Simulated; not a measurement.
Computed with an electronic-structure code on PBE0-D4/def2-TZVP structures; ΔE is electronic, products minus reactants. CBS: MP2 limit from def2 TZ/QZ plus the TZ coupled-cluster correction, frozen cores. DFT in def2-TZVPP. B3LYP here is the variant with VWN-RPA as its local correlation; programs differ in this. Each species was taken in one conformer, which may not be the lowest.

Consider the ligand exchange at the Si–S bond: `BO[SiH2]S[SiH3]` + `C#C[SiH2]S` → `C#C[SiH2]S[SiH3]` + `BO[SiH2]S`.

| level | ΔE (kJ/mol) |
| --- | --- |
| ωB97M-V | -2.6 |
| PBE0 | -2.9 |
| B3LYP | -3.1 |
| HF/def2-TZVPP | -2.9 |
| SCS-MP2/def2-TZVPP | -4.1 |
| HF/def2-QZVPP | -2.9 |
| SCS-MP2/def2-QZVPP | -3.7 |
| CCSD/CBS(def2) | -2.4 |

Problem. What does CCSD(T)/CBS give? (Best estimate.)

Solution. The calculation gave: -2.6 kJ/mol. The listed levels differ from it by 0.0, -0.3, -0.5, -0.3, -1.5, -0.3, -1.1, 0.2 kJ/mol.

Largest T1 diagnostic among the species: 0.013.

CCSD(T)/CBS has its own doubt, a few kJ/mol and more with outer-core shells, so smaller differences from it don't rank the levels.

Wall times of runs on species here (8 to 12 atoms): PBE0-D4/def2-TZVPP single point (4 runs), 3.2 to 4.7 s each on 2 to 4 threads; PBE0-D4/def2-TZVP vibrational analysis (2 runs), 2 to 2.5 min each on 2 threads. They ran on various Arm Neoverse and Intel Xeon processors. The hosts were shared, so the times are rough. The program was a development build.
